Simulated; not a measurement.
Reactions of C2H5IOSi (`[SiH3]C1OC1I`).

Computed with an electronic-structure code on PBE0-D4/def2-TZVP structures; ΔE is electronic, products minus reactants. CCSD(T)/CBS is the MP2 limit (def2-TZVPP, def2-QZVPP) plus CCSD(T) − MP2 in def2-TZVPP, frozen cores. This one scheme is used for every species, atoms too. Functionals use def2-TZVPP. B3LYP here is the variant with VWN-RPA as its local correlation; programs differ in this. Open shells (•) are unrestricted, without spin–orbit coupling. Spin–orbit coupling would lower the free atoms: a little for C, O, Si; strongly for I. Elements past krypton have def2 core potentials. Bonds to Br, I are less sure, by a few kJ/mol each and by 10 to 20 or more in all where they break to atoms, as the def2 sets lack core-valence functions. Scalar relativity is left out up to krypton. One conformer a species, not always the lowest.

```json
{"reaction": "`[SiH3][C@H]1O[C@@H]1I` + `OP[SiH3]` → `OP[SiH2][SiH3]` + `IC1CO1`", "CCSD(T)/CBS(def2) (kJ/mol)": "-15"}
{"reaction": "`[SiH3][C@H]1O[C@@H]1I` → `IC1CO1` + `[SiH2]`", "CCSD(T)/CBS(def2) (kJ/mol)": "228"}
{"reaction": "`[SiH3][C@H]1O[C@@H]1I` + H₂ → `[SiH3]C1CO1` + HI", "CCSD(T)/CBS(def2) (kJ/mol)": "?"}
{"reaction": "`[SiH3][C@H]1O[C@@H]1I` + CH₃OH → `CO[SiH3]` + `IC1CO1`", "CCSD(T)/CBS(def2) (kJ/mol)": "-95"}
{"reaction": "`[SiH3][C@H]1O[C@@H]1I` + `OBS` → `OBS[SiH3]` + `IC1CO1`", "CCSD(T)/CBS(def2) (kJ/mol)": "-59"}
{"reaction": "`[SiH3][C@H]1O[C@@H]1I` + `[SiH3][SiH]1BC1` → `[SiH3][Si]1([SiH3])BC1` + `IC1CO1`", "CCSD(T)/CBS(def2) (kJ/mol)": "-25"}
{"reaction": "`[SiH3][C@H]1O[C@@H]1I` + H–F → `F[C@H]1O[C@H]1[SiH3]` + HI", "CCSD(T)/CBS(def2) (kJ/mol)": "?"}
{"reaction": "`[SiH3][C@H]1O[C@@H]1I` + `N[SiH](O)F` → `O[SiH](F)N[SiH3]` + `IC1CO1`", "CCSD(T)/CBS(def2) (kJ/mol)": "-61"}
{"reaction": "`[SiH3][C@H]1O[C@@H]1I` + `[OH][Al]([OH])[Br]` → `[OH][Al]([Br])[O][SiH3]` + `IC1CO1`", "CCSD(T)/CBS(def2) (kJ/mol)": "-115"}
{"reaction": "`[SiH3][C@H]1O[C@@H]1I` → 2 C• + 5 H• + I• + O• + Si•", "CCSD(T)/CBS(def2) (kJ/mol)": "?"}
```

Task: Fill in the missing values. (Estimate.)

Result: Computed: `[SiH3][C@H]1O[C@@H]1I` + H₂ → `[SiH3]C1CO1` + HI: -57.3 kJ/mol; `[SiH3][C@H]1O[C@@H]1I` + H–F → `F[C@H]1O[C@H]1[SiH3]` + HI: +19.3 kJ/mol; `[SiH3][C@H]1O[C@@H]1I` → 2 C• + 5 H• + I• + O• + Si•: +3417.4 kJ/mol.

Largest T1 diagnostic: 0.015, for `[SiH3][Si]1([SiH3])BC1`.

Wall times of runs on species here (2 to 14 atoms): PBE0-D4/def2-TZVPP single point (20 runs), 0.05 to 4 s each; MP2/def2-QZVPP single point (14 runs), 4.2 to 33 s each; PBE0-D4/def2-TZVP relaxation (20 runs), 0.15 s to 2.2 min each; PBE0-D4/def2-TZVP vibrational analysis (15 runs), 0.15 s to 2.8 min each. They ran on 2 to 4 threads of various AMD EPYC, Arm Neoverse and Intel Xeon processors (where recorded). Some hosts were shared, so the times are rough. The program was a development build.
